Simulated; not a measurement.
All values below come from B3LYP-D3(BJ)/def2-TZVP. No frequencies were computed at this level; a stability line speaks of the orbitals, not of the geometry.

Input:
```yaml
crystal:
  periodic: [false, false, false]
  atoms:
    - { symbol: C, position_ang: [-1.376616, -0.722724, -0.096179] }
    - { symbol: Si, position_ang: [-0.145707, 0.647931, 0.01554] }
    - { symbol: C, position_ang: [1.554315, -0.067669, 0.079609] }
    - { symbol: H, position_ang: [-1.103029, -1.762605, -0.100124] }
    - { symbol: H, position_ang: [-2.434514, -0.538587, -0.160898] }
    - { symbol: H, position_ang: [-0.282365, 1.548602, -1.148045] }
    - { symbol: H, position_ang: [-0.396733, 1.470105, 1.216678] }
    - { symbol: H, position_ang: [2.429785, 0.545538, 0.199771] }
    - { symbol: H, position_ang: [1.754865, -1.120591, -0.006353] }
basis:
  gaussian: { orbitals: def2-tzvp }
hamiltonian:
  xc: b3lyp
  dispersion: d3bj
relax:
  max_steps: 150
magnetization:
  spin_polarized: true
  initial_magnetization: 2
```

Output:

```
Functional definition: B3LYP
885 factors; their error is unknown
mean field evaluation 1: about -10040.8322 eV, gradient 3.9e1 eV
mean field evaluation 2: about -10037.6536 eV, gradient 4.3e1 eV
mean field evaluation 4: about -10048.0967 eV, gradient 1.0e0 eV
mean field evaluation 8: about -10048.1216 eV, gradient 2.1e-1 eV
mean field evaluation 16: about -10048.1218 eV, gradient 1.2e-5 eV
mean field -10048.12175625 eV, -369.2616636806 hartree, gradient 1.2e-5 eV, S^2 2.007696; 0 other end points of the search recorded, 0 dependent functions left out
reference -10048.12200743 eV, -369.2616729115 hartree; 17, 15 occupied and 118, 120 virtual orbitals, 885 factors
relax step   1: F+E_penalty+E_count = -10048.40282197 eV  Δ(F+E_penalty+E_count) = +0.000e0 eV  max|allowed force component| = 5.907e-1 eV/Å  Δτ_max = 0.0000 Å  (28 SCF iters, accepted)
these checks for a lower state are left out or cut short: starts, cluster_reference, orbital_swaps, neighbouring_geometries, increment
885 factors; their error is unknown
mean field -10048.13545164 eV, -369.2621669768 hartree, gradient 6.9e-6 eV, S^2 2.007868; 0 other end points of the search recorded, 0 dependent functions left out
reference -10048.13570300 eV, -369.2621762142 hartree; 17, 15 occupied and 118, 120 virtual orbitals, 885 factors
relax step   2: F+E_penalty+E_count = -10048.41512146 eV  Δ(F+E_penalty+E_count) = -1.230e-2 eV  max|allowed force component| = 1.571e-1 eV/Å  Δτ_max = 0.0324 Å  (31 SCF iters, accepted)
these checks for a lower state are left out or cut short: starts, cluster_reference, orbital_swaps, neighbouring_geometries, increment
885 factors; their error is unknown
mean field -10048.13648345 eV, -369.2622048951 hartree, gradient 6.3e-6 eV, S^2 2.007902; 0 other end points of the search recorded, 0 dependent functions left out
reference -10048.13673514 eV, -369.2622141445 hartree; 17, 15 occupied and 118, 120 virtual orbitals, 885 factors
relax step   3: F+E_penalty+E_count = -10048.41629012 eV  Δ(F+E_penalty+E_count) = -1.169e-3 eV  max|allowed force component| = 3.208e-2 eV/Å  Δτ_max = 0.0080 Å  (32 SCF iters, accepted)
these checks for a lower state are left out or cut short: starts, cluster_reference, orbital_swaps, neighbouring_geometries, increment
885 factors; their error is unknown
mean field evaluation 32: about -10048.1185 eV, gradient 2.7e-1 eV
mean field -10048.13649116 eV, -369.2622051786 hartree, gradient 1.7e-5 eV, S^2 2.007903; 0 other end points of the search recorded, 0 dependent functions left out
reference -10048.13674285 eV, -369.2622144282 hartree; 17, 15 occupied and 118, 120 virtual orbitals, 885 factors
relax step   4: F+E_penalty+E_count = -10048.41636882 eV  Δ(F+E_penalty+E_count) = -7.870e-5 eV  max|allowed force component| = 6.126e-3 eV/Å  Δτ_max = 0.0045 Å  (25 SCF iters, accepted)
885 factors; their error is unknown
mean field -10048.13649116 eV, -369.2622051786 hartree, gradient 2.6e-5 eV, S^2 2.007903; 1 other end points of the search recorded, 0 dependent functions left out
reference -10048.13674285 eV, -369.2622144282 hartree; 17, 15 occupied and 118, 120 virtual orbitals, 885 factors
Total energy: -10048.41662051 eV, -369.2724997423 hartree
Atom 0 at    -1.392439    -0.722940    -0.094810 Å, force     0.005103     0.001601    -0.005512 eV/Å
Atom 1 at    -0.139831     0.621406     0.015670 Å, force     0.000373    -0.001176    -0.000560 eV/Å
Atom 2 at     1.568648    -0.060966     0.077999 Å, force    -0.005305    -0.001217     0.004789 eV/Å
Atom 3 at    -1.130425    -1.775226    -0.087722 Å, force    -0.005646     0.004001     0.003184 eV/Å
Atom 4 at    -2.455448    -0.523112    -0.173767 Å, force     0.003688    -0.002742     0.000341 eV/Å
Atom 5 at    -0.282903     1.545653    -1.146886 Å, force    -0.002502    -0.001787     0.002492 eV/Å
Atom 6 at    -0.394716     1.466666     1.217827 Å, force     0.003014    -0.000972    -0.001887 eV/Å
Atom 7 at     2.442520     0.568058     0.207601 Å, force    -0.002009    -0.003833    -0.001157 eV/Å
Atom 8 at     1.784595    -1.119538    -0.015914 Å, force     0.003284     0.006126    -0.001689 eV/Å
Dipole moment:     0.030168    -0.133790    -0.003815 e Å
```

Cost: roughly 16 core-seconds.
